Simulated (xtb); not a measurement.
Ga(OH)2(SMe) (CH₅GaO₂S), SMILES C[S][Ga]([OH])[OH]. All values are semi-empirical tight-binding results from xtb (GFN2-xTB unless named), good for trends rather than for accurate numbers. Coordinates come from a GFN2-xTB optimisation. The structure was generated by enumeration; whether it is a known compound was not checked. One conformer was computed; it need not be the lowest.

Optimised geometry:

Bonded distances (Å): Ga1–O2 1.744, Ga1–O4 1.762, Ga1–S6 2.211, O2–H3 0.955, O4–H5 0.955, S6–C7 1.837, C7–H8 1.086, C7–H9 1.085, C7–H10 1.086. Angles (°): O2–Ga1–O4 122.7, O2–Ga1–S6 119.2, O4–Ga1–S6 118.1, Ga1–O2–H3 130.1, Ga1–O4–H5 125.4, Ga1–S6–C7 99.7, S6–C7–H8 110.3, S6–C7–H9 106.0, S6–C7–H10 109.6, H8–C7–H9 110.2, H8–C7–H10 110.5, H9–C7–H10 110.1.
Charge 0, spin multiplicity 1.

For metal compounds this method's bond lengths and energies can be far off.

**Question.** Estimate the properties. (An estimate is asked for; the answer gives what the named calculation found.)

**Answer.** 
- orbital gap = 2.90 eV
- zero-point energy = 38.2 kcal/mol
- G − E(el) at 298.15 K (modified RRHO) = 16.1 kcal/mol

Computed atomic charges and the Wiberg bond orders between heavy atoms:
charges (e) Ga1 0.18, O2 -0.45, H3 0.32, O4 -0.47, H5 0.32, S6 -0.08, C7 -0.06, H8 0.09, H9 0.08, H10 0.07. Bond orders Ga1–O2 1.19, Ga1–O4 1.16, Ga1–S6 1.08, S6–C7 0.98.
